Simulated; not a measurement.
`OC[CH2][InH2]` + H₂ → `C[CH2][InH2]` + H₂O at 298.15 K and 1 bar (hydrogenolysis of a C–O bond).

Gas-phase electronic energies from the program, PBE0-D4/def2-TZVP geometries. CCSD(T)/CBS adds triple-zeta CCSD(T) − MP2 to the extrapolated MP2 energy (def2 sets, frozen cores). This one scheme is used for every species. def2 core potentials past Kr. For In outer-core shells are correlated without core-valence functions, which leaves a few kJ/mol of doubt a bond. One conformer a species, not always the lowest. Close contacts that the SMILES don't draw, and that count in the energies: In···O 2.48 Å in `OC[CH2][InH2]`.

| species | CCSD(T)/CBS energy (Eh) | H − E (kJ/mol) | S (J/(mol·K)) |
| --- | --- | --- | --- |
| `OC[CH2][InH2]` | -345.27060 | 234.2 | 338.5 |
| H₂ | -1.17544 | 35.1 | 130.4 |
| `C[CH2][InH2]` | -270.09414 | 216.8 | 328.9 |
| H₂O | -76.37941 | 66.4 | 188.7 |

H − E and S are ideal-gas, rigid-rotor, harmonic terms from PBE0-D4/def2-TZVP, for one conformer and one mirror image of each species. For small species the MP2-based limit differs from directly extrapolated CCSD(T) by up to some mEh (0.8 for H₂); such offsets cancel only in part. 1 Eh = 2625.50 kJ/mol, R = 8.31446 J/(mol·K).

Problem. By hand: ΔE, ΔH, ΔS and ΔG.

Solution. ΔE = (-270.09414) + (-76.37941) − (-345.27060) − (-1.17544) = -0.02751 Eh = -72.2 kJ/mol. Δ(H − E) = 216.8 + 66.4 − 234.2 − 35.1 = 13.9, so ΔH = -58.3 kJ/mol. ΔS = 328.9 + 188.7 − 338.5 − 130.4 = 48.7 J/(mol·K). ΔG = -58.3 − 298.15 × (48.7)/1000 = -72.8 kJ/mol.

Problem. By hand: the equilibrium constant, and the temperature at which ΔG would vanish if ΔH and ΔS stayed fixed.

Solution. log₁₀ K = −ΔG/(RT ln 10) = 12.8. ΔH and −TΔS have one sign here, so there is no such temperature.

ΔH outweighs TΔS. A doubt of 5 kJ/mol in ΔE shifts log₁₀ K by 0.9 here. Other conformers and mirror images would add mixing entropy, several J/(mol·K) or more a flexible species. These are equilibria of isolated gas molecules and say nothing of rates. Largest T1 diagnostic: 0.013 (customary marks: 0.02 for closed shells, 0.045 for open ones).

Wall times of runs on species here (2 to 11 atoms): PBE0-D4/def2-TZVP relaxation (4 runs), 0.15 to 64 s each; PBE0-D4/def2-TZVP vibrational analysis (4 runs), 0.15 s to 2.3 min each. They ran on 2 to 4 threads of Arm Neoverse V2 (where recorded). Some hosts were shared with other jobs. The program was a development build.
